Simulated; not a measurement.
Values are calculated unless marked as measured or tabulated.
Initial-state core-level shifts of the fermium ion Fm2+ when its valence configuration changes from [Rn] 5f12. Level of theory: scalar-relativistic Kohn-Sham, PBEsol, spin-polarised, spherical densities, point nucleus; open shells are filled with parallel spins first (spin-orbit coupling, left out, can overturn this in heavy ions) (a radial shooting solver on a logarithmic mesh with Libxc functionals). Shifts are changes of the shell-averaged eigenvalues in eV (positive: less bound).

valence            4d       4f       5s       5d
5f11 6d1       -5.894   -5.929   -5.821   -5.477
5f10 7s2      -15.805  -15.876  -15.603  -14.876
5f11.5 6d0.5   -2.907   -2.924   -2.878   -2.717
5f11.5 7s0.5   -3.668   -3.682   -3.642   -3.498

Time and hardware: 5 timed runs behind this took 0.37 to 0.43 s of wall time each (median 0.4 s), on one thread (processor not recorded).
